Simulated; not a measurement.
Es82+, configuration [Ne] 3s2 3p5. Method: Dirac Kohn-Sham, PBE, spin-unpolarised, spherical densities, finite nucleus; open shells fill j = l - 1/2 first; Fermi nuclear charge, rms radius 5.85 fm (estimated from 0.836 A^(1/3) + 0.57 fm); computed with a radial shooting solver on a logarithmic mesh with Libxc functionals.

Spin-orbit splittings of the eigenvalues, e(l+1/2) - e(l-1/2), with zeta = 2 splitting/(2l+1) and mean radii in bohr:

2p: occ. 6; splitting (eV) 5641; zeta (eV) 3761; <r> j=l-1/2 0.03992; <r> j=l+1/2 0.05086
3p: occ. 5; splitting (eV) 1521; zeta (eV) 1014; <r> j=l-1/2 0.1153; <r> j=l+1/2 0.1321

Cost: the calculation behind this took 0.06 s on one thread (processor not recorded).
